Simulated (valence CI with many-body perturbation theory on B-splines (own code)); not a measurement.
**Db LXXXV: magnetic and hyperfine properties of the levels**

Computed by valence CI with perturbative core correlation (CI+MBPT): three valence electrons over a frozen Dirac-Fock core [Ar], a basis of 7 s, 7 p, 8 d, 6 f, 4 g, 1 h functions for each j, with the one-electron correlation potential Σ1 (screened to all orders), the two-electron term Σ2, the three-electron term Σ3, Breit, model QED; selected single and double excitations, second order for the rest, scaled by the run's own slope (own B-spline code, finite nucleus).

The last digits are not significant, and no measured levels were compared; by estimate large intervals hold to a few tenths of a per cent, small ones and those within an open d or f shell to about a per cent. Excitations out of the core, of the other parity, are not computed and may begin above about 374 eV (a cautious bound); beyond it only levels of the ground parity were kept, without lifetimes. Only levels of the ground parity were solved; by the run's estimate the other parity begins above the list, which can be wrong where configurations are misplaced.

A/g_I is the dipole constant over the nuclear g factor μ/I (μ in nuclear magnetons, uniformly magnetised nucleus), B/Q the quadrupole constant per barn. Both hold the static response of the core; the bare values leave it out. Large factors of s and p1/2 electrons are usually good to 5 to 10 %; those of open d and f shells near neutrality can be off by tens of per cent, and small factors of p3/2, d and f electrons come from cancelling terms and can be off by a factor of two or in sign, in half-filled shells by more. B is blank for J = 1/2, where it vanishes, and for nearly pure S terms. Energies count from the lowest level.

Levels are named by their leading jj configuration (3d3/2^4 stands for four electrons in 3d with j = 3/2), which in mixed levels can hold well under half, so a name can repeat and another be missing. Letters in brackets count levels of one name in rising energy.

| Level | E (eV) | g | A/g_I (MHz) | A/g_I bare | B/Q (MHz/b) | B/Q bare |
| --- | --- | --- | --- | --- | --- | --- |
| (3d3/2^3) J=3/2 | 0.00 | 0.752 | 389000 | 389000 | -290000 | -291000 |
| (3d3/2^2 3d5/2) J=5/2 [a] | 365.87 | 1.046 | 214000 | 216000 | -162000 | -163000 |
| (3d3/2^2 3d5/2) J=3/2 | 375.14 | 1.127 | 170000 | 173000 | -30100 | -29900 |
| (3d3/2^2 3d5/2) J=9/2 | 377.68 | 1.001 | 248000 | 250000 | 293000 | 292000 |
| (3d3/2^2 3d5/2) J=7/2 | 380.53 | 1.009 | 240000 | 242000 | 129000 | 128000 |
| (3d3/2^2 3d5/2) J=1/2 | 383.38 | 1.736 | -199000 | -191000 |  |  |
| (3d3/2^2 3d5/2) J=5/2 [b] | 423.50 | 1.171 | 145000 | 149000 | 482000 | 481000 |
| (3d3/2 3d5/2^2) J=7/2 | 743.97 | 1.126 | 164000 | 167000 | -67400 | -67900 |

The calculation behind this needed 12 s on one thread of Intel Xeon at 2.3 GHz. The host was shared with other jobs, which can slow a run.
